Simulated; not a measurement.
Values are calculated unless marked as measured or tabulated.
Species: Ds I. Configuration: [Rn] 5f14 6d9 7s1 (a chosen configuration; the ground configuration is not known). Code: a radial shooting solver on a logarithmic mesh with Libxc functionals. Model: Dirac Kohn-Sham, LDA (Slater exchange, VWN5 correlation), spin-unpolarised, spherical densities, point nucleus; open shells are shared between the two j in proportion to 2j + 1.

Radial electron density D(r) = 4 pi r^2 rho(r):

r (bohr)   D(r) (e/bohr)
0.0004582          30.85
0.0005377          36.67
0.000626           43.09
0.0007346          50.88
0.0008552          59.36
0.001004           69.47
0.001168           80.23
0.001371           92.76
0.001596           105.7
0.001873           120.2
0.00218            134.5
0.002559           149.6
0.002979           163.3
0.003496           176.3
0.00407            186.4
0.004776           193.8
0.00556            196.9
0.006524           195.7
0.007595           190.6
0.008913           182.2
0.01038            173.4
0.01218            166.3
0.01429            164.4
0.01664            169.8
0.01952            182.8
0.02273            199.4
0.02667            215.1
0.03105            222.1
0.03644            217.0
0.04242            202.8
0.04978            187.6
0.05795            184.0
0.068              196.7
0.07917            216.0
0.0929             225.0
0.1082             210.5
0.1269             179.1
0.1478             157.0
0.1734             158.5
0.2019             172.1
0.2369             170.2
0.2758             140.9
0.3236             99.57
0.3798             74.27
0.4421             69.96
0.5188             70.79
0.604              64.45
0.7088             50.94
0.8251             37.94
0.9683             27.67
1.127              20.75
1.323              15.20
1.54               11.01
1.807              7.593
2.104              5.150
2.469              3.249
2.874              1.954
3.373              1.034
3.927             0.5008
4.608             0.2009
5.364            0.07150
6.295            0.01979
7.329           0.004742
8.6            0.0008273

D(r) has 5 maxima, at r = 0.00579, 0.0315, 0.0914, 0.217, 0.498 bohr, and minima at 0.0137, 0.0557, 0.158, 0.432 bohr, inside which lie 2.22, 10.57, 30.24, 63.76 electrons.

Timing: the calculation behind this took 0.3 s of wall time on one thread of Arm Neoverse N1. The host was shared with other jobs, which can slow a run.
